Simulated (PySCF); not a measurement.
# Heavy-atom effects in Au(CO)(CN) (SMILES N#[C][Au]<-[C-]#[O+])

Geometry:
```json
{"atom": "Au1", "x (Å)": "0.023", "y (Å)": "-0.012", "z (Å)": "0.010"}
{"atom": "C2", "x (Å)": "0.041", "y (Å)": "0.014", "z (Å)": "1.955"}
{"atom": "O3", "x (Å)": "0.048", "y (Å)": "0.017", "z (Å)": "3.083"}
{"atom": "C4", "x (Å)": "-0.008", "y (Å)": "-0.050", "z (Å)": "-1.974"}
{"atom": "N5", "x (Å)": "-0.030", "y (Å)": "-0.080", "z (Å)": "-3.136"}
```

Level of theory for the GIAO shieldings: PBE0/pcJ-1 (dyall-v2z on Au), gas phase, finite nuclei, structure from PBE0-D3(BJ)/def2-SVP (PySCF integrals, density fitting).

Isotropic shieldings, Schrödinger Hamiltonian:
```
atoms  σ (ppm)
  Au1     6760
   O3    -61.9
   N5   -105.4
   C2      5.7
   C4     47.0
```

Problem. How do these values change with scalar relativity and with spin–orbit coupling?

Solution. 
```json
{"atoms": "Au1", "place against the nearest atom past Zn": "itself", "scalar change": "+91", "spin change": "+4711", "σ, full (ppm)": "11562"}
{"atoms": "O3", "place against the nearest atom past Zn": "2 bonds away", "scalar change": "+26.3", "spin change": "-0.1", "σ, full (ppm)": "-35.7"}
{"atoms": "N5", "place against the nearest atom past Zn": "2 bonds away", "scalar change": "+16.9", "spin change": "+1.3", "σ, full (ppm)": "-87.1"}
{"atoms": "C2", "place against the nearest atom past Zn": "bonded", "scalar change": "+3.1", "spin change": "-18.7", "σ, full (ppm)": "-9.9"}
{"atoms": "C4", "place against the nearest atom past Zn": "bonded", "scalar change": "+4.0", "spin change": "-16.7", "σ, full (ppm)": "34.3"}
```

Scalar change: spin-free X2C less non-relativistic. Spin change: spin–orbit X2C less spin-free X2C; at a heavy nucleus it also holds the spin-dependent field terms, which shield all compounds of the element alike (a few ppm at F already). Among H and C the largest spin change is at C2 (bonded): deshielded by 18.7 ppm, so its chemical shift rises against a spin-free estimate.

Problem. How much does spin–orbit coupling lower the total energy, and what happens to the HOMO–LUMO gap?

Solution. With screened-nuclear spin–orbit coupling the energy falls by 516.1 eV, nearly all of it in the cores of the heavy atoms; the gap goes from 6.02 to 5.81 eV.

Time and hardware: 3 timed runs behind this (PBE0/pcJ-1 Au:dyall-v2z NMR shielding; inputs of 5 atoms) took 56 s to 3.7 min of wall time each, on one thread of AMD EPYC 7R43. The hosts were shared with other jobs, which can slow a run.
